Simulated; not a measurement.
`[CH3][GeH2][AlH][Cl]` + NH₃ → `[NH2][AlH][Cl]` + `[CH3][GeH3]`  (cleavage of the Al–Ge bond)

Gas-phase electronic energies from the program, PBE0-D4/def2-TZVP geometries. CBS: MP2 limit from def2 TZ/QZ plus the TZ coupled-cluster correction, frozen cores. This one scheme is used for every species. Functionals use def2-TZVPP. For Ge outer-core shells are correlated without core-valence functions, which leaves a few kJ/mol of doubt a bond. Scalar relativity is left out up to krypton. One conformer a species, not always the lowest.

`[CH3][GeH2][AlH][Cl]`:

```xyz
10

C     0.488    1.558   -0.131
Ge   -0.657    0.032   -0.585
Al   -0.076   -2.007    0.684
Cl    1.631   -1.891    1.917
H     0.210    2.428   -0.728
H     0.383    1.806    0.925
H     1.533    1.314   -0.326
H    -0.545   -0.253   -2.101
H    -2.135    0.409   -0.337
H    -0.832   -3.396    0.681
```

NH₃:

Z-matrix (Å, degrees):
```
N
H 1 1.013
H 1 1.013 2 107.1
H 1 1.013 2 107.1 3 -114.5
```

`[NH2][AlH][Cl]`:

```xyz
6

N     0.475   -0.838    0.232
Al   -0.323    0.624   -0.325
Cl   -1.329    1.784    1.106
H     0.985   -1.469   -0.365
H     0.487   -1.163    1.185
H    -0.295    1.061   -1.833
```

`[CH3][GeH3]`:

Z-matrix (Å, degrees):
```
C
Ge 1 1.953
H 1 1.091 2 110.3
H 1 1.090 2 110.3 3 120.0
H 1 1.090 2 110.3 3 -120.0
H 2 1.539 1 110.4 3 -59.8
H 2 1.539 1 110.4 3 60.2
H 2 1.539 1 110.4 3 -179.8
```

Is it downhill or uphill in electronic energy at CCSD(T)/CBS, and by how much? (Best estimate.)

The calculation gave: Downhill: ΔE = -17.2 kcal/mol.

What do these levels give: ωB97M-V, B2PLYP, PBE, PBE0, CCSD/def2-TZVPP, CCSD(T)/def2-TZVPP? (An estimate is asked.)

Computed: ωB97M-V -18.2, B2PLYP -18.8, PBE -14.6, PBE0 -15.5, CCSD/def2-TZVPP -18.0, CCSD(T)/def2-TZVPP -17.6 kcal/mol.

Largest T1 diagnostic among the species: 0.011.

In def2-TZVPP, CCSD(T) changes the Hartree–Fock value by +3.3 kcal/mol (the triples alone add +0.5 kcal/mol) and MP2 changes it by +2.2 kcal/mol. The D4 term adds +0.8 kcal/mol with B3LYP and +0.6 kcal/mol with PBE0; it sums over pairs of atoms, weighted by their polarisabilities, and B3LYP, whose exchange is more repulsive, gets the larger term.

B3LYP here is the variant with VWN-RPA as its local correlation; programs differ in this.

Wall times of runs on species here (4 to 10 atoms): PBE0-D4/def2-TZVPP single point (4 runs), 0.46 to 4.2 s each on 2 to 4 threads; B97M-V/def2-TZVPP single point (3 runs), 1.2 to 8 s each on 2 threads; wB97M-V/def2-TZVPP single point (4 runs), 1.9 to 13 s each on 2 to 4 threads; CCSD(T)/def2-TZVPP single point (4 runs), 1.6 to 99 s each on 2 to 4 threads; PBE0-D4/def2-TZVP relaxation (4 runs), 2.4 to 74 s each on 2 to 4 threads; PBE0-D4/def2-TZVP vibrational analysis (3 runs), 7.5 to 84 s each on 2 threads. They ran on AMD EPYC 7R13 or Intel Xeon Platinum 8259CL (where recorded). Some hosts were shared, so the times are rough. The program was a development build.
